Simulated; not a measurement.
Lv, configuration [Rn] 5f14 6d10 7s1.5 7p4 7d0.5 (fractional occupations, a model configuration).

Method: scalar-relativistic Kohn-Sham, r2SCAN, spin-unpolarised, spherical densities, finite nucleus; meta-GGA in the generalised Kohn-Sham scheme; Fermi nuclear charge, rms radius 6.12 fm (estimated from 0.836 A^(1/3) + 0.57 fm); computed with a radial shooting solver on a logarithmic mesh with Libxc functionals.

Energy parts (eV):
part                       energy
total                 -1405511.49
kinetic                1924745.24
electron-nucleus      -3802678.82
Hartree                 492275.23
exchange-correlation    -19853.13

Orbitals (lengths in bohr, moments of r in powers of bohr; r(max) is where P^2 peaks; r(90%) holds 90 % of the orbital's charge):
orbital,occ.,eigenvalue (eV),<1/r>,r(90%),<r>,r(max)
1s,2,-212208.5,206.4,0.0176,0.009131,0.004745
2s,2,-44060.15,48.70,0.0611,0.03841,0.03185
2p,6,-32181.48,32.97,0.0654,0.03966,0.03032
3s,2,-11946.13,17.14,0.149,0.1008,0.09299
3p,6,-8788.200,12.94,0.168,0.1118,0.1029
3d,10,-7011.606,11.53,0.160,0.1037,0.08575
4s,2,-3496.415,7.450,0.307,0.2150,0.2066
4p,6,-2475.139,5.914,0.352,0.2444,0.2345
4d,10,-1797.765,5.261,0.372,0.2529,0.2377
4f,14,-1189.118,4.880,0.363,0.2393,0.2000
5s,2,-951.0338,3.524,0.594,0.4230,0.4110
5p,6,-610.4681,2.837,0.696,0.4932,0.4752
5d,10,-359.5731,2.434,0.794,0.5530,0.5210
6s,2,-197.4133,1.646,1.18,0.8442,0.8019
5f,14,-131.7081,2.020,0.955,0.6399,0.5652
6p,6,-100.4090,1.260,1.49,1.052,0.9746
6d,10,-30.9573,0.9270,2.05,1.398,1.212
7s,1.5,-25.5189,0.6672,2.80,1.947,1.735
7p,4,-8.0142,0.4366,4.24,2.879,2.441
7d,0.5,-0.3882,0.08370,22.1,14.67,13.94

The highest occupied level is 7d at -0.388 eV. Summed over all electrons, <r^2> = 213.6 bohr^2, which gives a Langevin (diamagnetic) susceptibility term of -169 x 10^-6 cm^3/mol. The electron density at the nucleus is 5.914e+07 e/bohr^3 (large components only).

Time and hardware: the calculation behind this took 0.2 s on one thread of Arm Neoverse V2. The host was shared with other jobs, which can slow a run.
